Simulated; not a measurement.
`[F][InH][SiH3]` + `N#CO` → `N#C[O][InH][F]` + SiH₄ at 400 K and 1 bar (cleavage of the In–Si bond).

Gas-phase electronic energies from the program, PBE0-D4/def2-TZVP geometries. CCSD(T)/CBS is the MP2 limit (def2-TZVPP, def2-QZVPP) plus CCSD(T) − MP2 in def2-TZVPP, frozen cores. This one scheme is used for every species. Elements past krypton have def2 core potentials. For In outer-core shells are correlated without core-valence functions, which leaves a few kJ/mol of doubt a bond. One conformer a species, not always the lowest.

| species | CCSD(T)/CBS energy (Eh) | H − E (kJ/mol) | S (J/(mol·K)) |
| --- | --- | --- | --- |
| `[F][InH][SiH3]` | -581.10508 | 112.7 | 373.4 |
| `N#CO` | -168.48100 | 73.4 | 255.2 |
| `N#C[O][InH][F]` | -458.13560 | 82.0 | 379.9 |
| SiH₄ | -291.46306 | 96.9 | 218.6 |

H − E and S are ideal-gas, rigid-rotor, harmonic terms from PBE0-D4/def2-TZVP, for one conformer and one mirror image of each species. 1 Eh = 2625.50 kJ/mol, R = 8.31446 J/(mol·K).

By hand: ΔE, ΔH, ΔS and ΔG.

ΔE = (-458.13560) + (-291.46306) − (-581.10508) − (-168.48100) = -0.01258 Eh = -33.0 kJ/mol. Δ(H − E) = 82.0 + 96.9 − 112.7 − 73.4 = -7.2, so ΔH = -40.2 kJ/mol. ΔS = 379.9 + 218.6 − 373.4 − 255.2 = -30.1 J/(mol·K). ΔG = -40.2 − 400 × (-30.1)/1000 = -28.2 kJ/mol.

By hand: the equilibrium constant, and the temperature at which ΔG would vanish if ΔH and ΔS stayed fixed.

log₁₀ K = −ΔG/(RT ln 10) = 3.7. ΔG = 0 at ΔH/ΔS = 1336 K.

ΔH outweighs TΔS. A doubt of 5 kJ/mol in ΔE shifts log₁₀ K by 0.7 here. Other conformers and mirror images would add mixing entropy, several J/(mol·K) or more a flexible species. Modes under 60 cm⁻¹, often nearly free rotors, make the harmonic entropy too high. These are equilibria of isolated gas molecules and say nothing of rates. Largest T1 diagnostic: 0.017 (customary marks: 0.02 for closed shells, 0.045 for open ones).

Wall-clock times of runs on species here (4 to 7 atoms): PBE0-D4/def2-TZVPP single point (4 runs), 0.45 to 3.5 s each on 2 threads; CCSD(T)/def2-QZVPP single point (2 runs), 12 to 18 s each on 2 threads, plus one NVIDIA H100 GPU for one of the runs; PBE0-D4/def2-TZVP relaxation (4 runs), 2 to 85 s each on 2 threads; PBE0-D4/def2-TZVP vibrational analysis (4 runs), 9 s to 2.2 min each on 2 threads. They ran on AMD EPYC 7R13 or Arm Neoverse V1 (where recorded). Some hosts and some GPUs were shared with other jobs. The program was a development build.
